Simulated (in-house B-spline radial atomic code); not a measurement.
Spin-orbit splittings of orbital energies (j = l + 1/2 less j = l - 1/2) and ratios of mean radii (lower j over upper j) along the 37-electron series, configuration [Kr] 4d1. Computed with a radial B-spline atomic code at the basis-set limit: Dirac-Hartree-Fock, average of the configuration, finite nuclei.

```
  ion   Z  splitting of 3p (eV)  radius ratio of 3p  splitting of 3d (eV)  radius ratio of 3d  splitting of 2p (eV)  radius ratio of 2p
Hf35+  72                266.87             0.93588                57.722             0.97782               1194.94             0.89618
Ta36+  73                285.78             0.93397                 61.75             0.97719               1273.45             0.89298
 W37+  74                305.77             0.93202                65.987             0.97654               1356.18             0.88972
Re38+  75                 326.9             0.93003                70.442             0.97589               1443.32              0.8864
Os39+  76                349.21               0.928                75.121             0.97522               1535.08             0.88301
Ir40+  77                372.77             0.92592                80.033             0.97454               1631.66             0.87955
Pt41+  78                397.64              0.9238                85.186             0.97386               1733.29             0.87603
Au42+  79                     ?                   ?                     ?                   ?                     ?                   ?
Hg43+  80                451.53             0.91942                96.245             0.97245                1952.6             0.86876
Tl44+  81                 480.7             0.91715                102.17             0.97173               2070.79             0.86502
Pb45+  82                     ?                   ?                     ?                   ?                     ?                   ?
Bi46+  83                 543.8             0.91248                114.84             0.97027               2325.54             0.85731
Po47+  84                577.89             0.91006                121.61             0.96952               2462.67             0.85334
At48+  85                 613.8             0.90759                128.69             0.96875               2606.72             0.84929
Rn49+  86                651.57             0.90507                136.07             0.96798               2757.95             0.84517
Fr50+  87                     ?                   ?                     ?                   ?                     ?                   ?
Ra51+  88                733.18             0.89986                151.79             0.96641               3083.54             0.83666
Ac52+  89                777.21             0.89716                160.16              0.9656               3258.63             0.83227
Th53+  90                823.49             0.89441                168.87             0.96479               3442.32              0.8278
Pa54+  91                 872.2             0.89159                177.95             0.96396               3635.24             0.82324
 U55+  92                923.36             0.88871                187.39             0.96313               3837.54             0.81859
Np56+  93                977.22             0.88576                197.21             0.96228               4050.07             0.81383
```

(1) Fill in the row of Au42+.

(2) Fill in the row of Pb45+.

(3) Fill in the row of Fr50+.

(4) With what power of Z does the column «splitting of 3p (eV)» change over this range?

Results:

(1) splitting of 3p (eV): 423.87; radius ratio of 3p: 0.92163; splitting of 3d (eV): 90.587; radius ratio of 3d: 0.97316; splitting of 2p (eV): 1840.19; radius ratio of 2p: 0.87243.

(2) splitting of 3p (eV): 511.43; radius ratio of 3p: 0.91484; splitting of 3d (eV): 108.36; radius ratio of 3d: 0.97101; splitting of 2p (eV): 2195.01; radius ratio of 2p: 0.8612.

(3) splitting of 3p (eV): 691.34; radius ratio of 3p: 0.90249; splitting of 3d (eV): 143.77; radius ratio of 3d: 0.9672; splitting of 2p (eV): 2916.78; radius ratio of 2p: 0.84095.

(4) A fit of the logarithm of its size against log Z from Z = 72 to 93 has slope 5.07. An unscreened hydrogenic electron would give 4 at low Z; screening and relativity both raise the apparent power.

Timing: 22 timed runs behind this needed 0.58 to 1.1 s of wall time each (median 0.71 s), on one thread (processor not recorded).
